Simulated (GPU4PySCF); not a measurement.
Si(Me)(OEt)3 (C7H18O3Si), SMILES CCO[Si](C)(OCC)OCC. Atoms are numbered in the order given.

```xyz
29

C     -2.4464    -2.7686     1.1607
C     -2.1989    -1.4144     0.5367
O     -0.8682    -1.3773     0.0251
Si    -0.1620    -0.0596    -0.6352
C     -0.7409     0.3112    -2.3521
O     -0.4958     1.1754     0.3994
C     -0.0416     2.5101     0.1902
C     -0.2675     3.3124     1.4513
O      1.4431    -0.3480    -0.7341
C      2.2315    -0.7385     0.3923
C      3.6922    -0.6942     0.0075
H     -1.7442    -2.9439     1.9783
H     -3.4633    -2.8256     1.5569
H     -2.3161    -3.5604     0.4202
H     -2.9130    -1.2355    -0.2792
H     -2.3294    -0.6149     1.2753
H     -0.2285     1.1852    -2.7624
H     -0.5406    -0.5327    -3.0160
H     -1.8150     0.5128    -2.3718
H      1.0245     2.5058    -0.0759
H     -0.5901     2.9577    -0.6497
H      0.0623     4.3448     1.3121
H     -1.3276     3.3177     1.7130
H      0.2890     2.8781     2.2844
H      2.0331    -0.0642     1.2361
H      1.9403    -1.7493     0.7010
H      3.8846    -1.3662    -0.8313
H      4.3175    -1.0008     0.8496
H      3.9807     0.3163    -0.2898
```
Charge 0, spin multiplicity 1.

Geometry: r2SCAN-D4/def2-TZVP. The isomer is the one that the SMILES or the coordinates give; other isomers of the formula were not compared. Other conformers were not sampled.

The numbers are results of ωB97M-V/def2-TZVPD (GPU4PySCF), not measurements.

Isolated molecule, no solvent.

- total energy = -792.86675 hartree
- highest occupied level = -10.32 eV
- lowest empty level = 0.95 eV
- orbital gap = 11.28 eV
- dipole moment = 1.18 D
- quadrupole, principal values (traceless, Buckingham form, about the centre of nuclear charge) = -6.12, 1.60, 4.52 D·Å
- mean static polarisability = 123.1 bohr³ (18.24 Å³)
- polarisability, principal values = 116.9, 123.3, 129.0 bohr³
